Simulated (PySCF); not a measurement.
A species of formula C4H5ClGe has this rotational fingerprint, computed with PBE0-D3(BJ)/def2-SVP geometry optimisation, gas phase (PySCF 2.14.0):

```
Rotational constants : A = 5660, B = 1014, C = 869.4 MHz
Dipole components    : |μa| = 1.31 D, |μb| = 0.40 D, |μc| = 0.00 D
Inertial defect      : -6.36 u·Å²
κ                    : -0.94
```

Question: Which structure is it? (One computed conformer of each.)
A. `[Cl][GeH]1[CH]=CC=[CH]1`
B. `Cl[C]1=CC=[CH][GeH2]1`
C. `ClC1=[CH][GeH2][CH]=C1`

Answer: C. It is ClC1=[CH][GeH2][CH]=C1, a near-prolate asymmetric top, point group Cs. The candidates at the same level (rigid rotor, commonest isotopes):

```csv
SMILES,A (MHz),B (MHz),C (MHz),μa (D),μb (D),μc (D),Δ (u·Å²),point group,rotor
[Cl][GeH]1[CH]=CC=[CH]1,4221,1448,1336,2.26,0.00,0.66,-90.52,Cs,near-prolate asymmetric top
Cl[C]1=CC=[CH][GeH2]1,3266,1496,1040,1.31,0.51,0.00,-6.40,Cs,asymmetric top
ClC1=[CH][GeH2][CH]=C1,5660,1014,869.4,1.31,0.40,0.00,-6.36,Cs,near-prolate asymmetric top
```

`[Cl][GeH]1[CH]=CC=[CH]1` has C 54 % too high; `Cl[C]1=CC=[CH][GeH2]1` has B 48 % too high. In the right answer the mirror of this Cs structure is the ab plane, so μc vanishes by symmetry. No structure here is proved a minimum.

Run times: 3 timed runs behind this (PBE0-D3(BJ)/def2-SVP geometry optimisation; inputs of 11 atoms) took 39 s to 2.9 min of wall time each, on one thread of Arm Neoverse N1 or Arm Neoverse V1. The hosts were shared with other jobs.
